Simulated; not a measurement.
`[NH2][Sb]([SiH3])[InH2]` + `N=C=O` → `O=C=[N][InH2]` + `[NH2][SbH][SiH3]` at 600 K and 1 bar (cleavage of the In–Sb bond).

Computed with an electronic-structure code on PBE0-D4/def2-TZVP structures; ΔE is electronic, products minus reactants. CCSD(T)/CBS is the MP2 limit (def2-TZVPP, def2-QZVPP) plus CCSD(T) − MP2 in def2-TZVPP, frozen cores. This one scheme is used for every species. def2 core potentials past Kr. For In, Sb outer-core shells are correlated without core-valence functions, which leaves a few kJ/mol of doubt a bond. One conformer a species, not always the lowest.

```tsv
species	CCSD(T)/CBS energy (Eh)	H − E (kJ/mol)	S (J/(mol·K))
`[NH2][Sb]([SiH3])[InH2]`	-777.82114	241.2	534.8
`N=C=O`	-168.51995	83.3	274.5
`O=C=[N][InH2]`	-358.93890	110.5	391.3
`[NH2][SbH][SiH3]`	-587.39549	206.7	427.9
```

H − E and S are ideal-gas, rigid-rotor, harmonic terms from PBE0-D4/def2-TZVP, for one conformer and one mirror image of each species. 1 Eh = 2625.50 kJ/mol, R = 8.31446 J/(mol·K).

Q: By hand: ΔE, ΔH, ΔS and ΔG.

A: ΔE = (-358.93890) + (-587.39549) − (-777.82114) − (-168.51995) = 0.00670 Eh = 17.6 kJ/mol. Δ(H − E) = 110.5 + 206.7 − 241.2 − 83.3 = -7.3, so ΔH = 10.3 kJ/mol. ΔS = 391.3 + 427.9 − 534.8 − 274.5 = 9.9 J/(mol·K). ΔG = 10.3 − 600 × (9.9)/1000 = 4.4 kJ/mol.

Q: By hand: the equilibrium constant, and the temperature at which ΔG would vanish if ΔH and ΔS stayed fixed.

A: log₁₀ K = −ΔG/(RT ln 10) = -0.4. ΔG = 0 at ΔH/ΔS = 1040 K, though so small a ΔS makes that figure unsure.

TΔS isn't small against ΔH here. The sign of ΔG lies within the doubt. A doubt of 5 kJ/mol in ΔE shifts log₁₀ K by 0.4 here. Other conformers and mirror images would add mixing entropy, several J/(mol·K) or more a flexible species. These are equilibria of isolated gas molecules and say nothing of rates. Largest T1 diagnostic: 0.018 (customary marks: 0.02 for closed shells, 0.045 for open ones).

Wall times of runs on species here (4 to 11 atoms): PBE0-D4/def2-TZVPP single point (4 runs), 0.8 to 12 s each on 2 to 4 threads, plus one NVIDIA H100 GPU for one of the runs; PBE0-D4/def2-TZVP vibrational analysis (4 runs), 16 s to 4.4 min each on 2 to 4 threads, plus one NVIDIA H100 GPU for one of the runs. They ran on various AMD EPYC and Intel Xeon processors (where recorded). Some hosts and some GPUs were shared with other jobs. The program was a development build.
